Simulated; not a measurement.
Reaction (redistribution): `F[SiH2]C[SiH](F)F` + `C=CC[SiH3]` → `F[SiH](F)C[SiH3]` + `C=CC[SiH2]F`

Calculated with an electronic-structure code (gas phase, PBE0-D4/def2-TZVP geometries, no zero-point term in ΔE). CCSD(T)/CBS is the MP2 limit (def2-TZVPP, def2-QZVPP) plus CCSD(T) − MP2 in def2-TZVPP, frozen cores. DFT in def2-TZVPP. B3LYP here is the variant with VWN-RPA as its local correlation; programs differ in this. One conformer a species, not always the lowest.

```
             level  ΔE (kJ/mol)  difference from CCSD(T)/CBS
            PBE-D4         -0.4                         -0.1
         r2SCAN-D4         -0.3                          0.0
           PBE0-D4         -0.4                         -0.1
          B3LYP-D4         -0.1                          0.2
           ωB97X-V         -0.5                         -0.2
           ωB97M-V         -0.5                         -0.2
            B2PLYP          0.0                          0.3
               PBE         -0.2                          0.1
            r2SCAN         -0.3                          0.0
              PBE0         -0.2                          0.1
             B3LYP          0.2                          0.5
     HF/def2-TZVPP          0.7                          1.0
    MP2/def2-TZVPP         -0.5                         -0.2
SCS-MP2/def2-TZVPP         -0.2                          0.1
   CCSD/def2-TZVPP         -0.1                          0.2
CCSD(T)/def2-TZVPP         -0.3                          0.0
     HF/def2-QZVPP          0.8                          1.1
    MP2/def2-QZVPP         -0.4                         -0.1
SCS-MP2/def2-QZVPP         -0.2                          0.1
      HF/CBS(def2)          0.8                          1.1
     MP2/CBS(def2)         -0.5                         -0.2
    CCSD/CBS(def2)         -0.2                          0.1
       CCSD(T)/CBS         -0.3                            0
```

Largest T1 diagnostic among the species: 0.012.

CCSD(T)/CBS has its own doubt, a few kJ/mol and more with outer-core shells, so smaller differences from it don't rank the levels.

Wall times of runs on species here (11 to 12 atoms): PBE-D4/def2-TZVPP single point (4 runs), 2.6 to 3.6 s each on 2 to 4 threads; r2SCAN-D4/def2-TZVPP single point (4 runs), 4.1 to 7 s each on 2 to 4 threads; MP2/def2-QZVPP single point (4 runs), 2.4 to 30 s each on 2 to 4 threads, plus one NVIDIA H100 GPU for one of the runs; CCSD(T)/def2-TZVPP single point (4 runs), 2.2 s to 3 min each on 2 to 4 threads, plus one NVIDIA H100 GPU for one of the runs. They ran on various AMD EPYC, Arm Neoverse and Intel Xeon processors. The hosts and some GPUs were shared with other jobs. The program was a development build.
